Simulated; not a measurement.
Born–Oppenheimer molecular dynamics of CH4NOSb (8 atoms, charge 0, multiplicity 1). It starts at the highest image of a converged band. Of that band: Neighbouring images differ by up to 2.4 eV, so the band resolves the path poorly. A vibrational analysis at the climbing image gives one clearly imaginary mode, 1749i cm⁻¹: a first-order saddle point.

All numbers below come from RKS PBE0-D4/def2-SVP.

| Property | Result |
| --- | --- |
| ensemble | NVE (velocity Verlet) |
| time step | 0.5 fs |
| steps asked | 200 |
| starting velocities drawn for | 100 K |
| seed | 4531 |

First frame:

```xyz
8
Properties=species:S:1:pos:R:3
O -0.435 1.532 -1.256
C 0.524 1.403 -0.540
N 0.486 0.325 0.404
Sb -1.374 -0.904 0.132
H 0.832 1.469 0.791
H 1.403 -0.126 0.520
H -0.735 -1.687 -1.254
H -0.610 -2.071 1.148
```

Problem. How far do the bonds stretch over the last three quarters of this one trajectory? (Pairs bonded in most of those frames.)

Solution. 
```json
{"bond": "O1–C2", "mean (Å)": "1.136", "spread (Å)": "0.018", "shortest": "1.11", "longest": "1.19"}
{"bond": "N3–Sb4", "mean (Å)": "2.149", "spread (Å)": "0.139", "shortest": "1.93", "longest": "2.36"}
{"bond": "N3–H5", "mean (Å)": "1.031", "spread (Å)": "0.036", "shortest": "0.96", "longest": "1.10"}
{"bond": "N3–H6", "mean (Å)": "1.027", "spread (Å)": "0.032", "shortest": "0.97", "longest": "1.10"}
{"bond": "Sb4–H7", "mean (Å)": "1.726", "spread (Å)": "0.014", "shortest": "1.70", "longest": "1.76"}
{"bond": "Sb4–H8", "mean (Å)": "1.733", "spread (Å)": "0.018", "shortest": "1.70", "longest": "1.77"}
```

Mean temperature of the second half: 2322 K. The conserved energy stayed within 0.35 meV per atom of its start (net change -0.1 meV per atom), so the integration is sound. The kinetic energy rose, since the run started high on the potential surface and went downhill. It ends in pieces (CO + H4NSb), so much of that is their flight and rotation, not heat. A run of 0.1 ps of so small a system gives no equilibrium averages. The orbitals stay closed-shell, which can raise the energy where a bond breaks towards radicals; this wasn't checked here.

Time of the run: 12 min on 2 threads of Arm Neoverse N1 (shared host), peak memory 0.18 GiB.
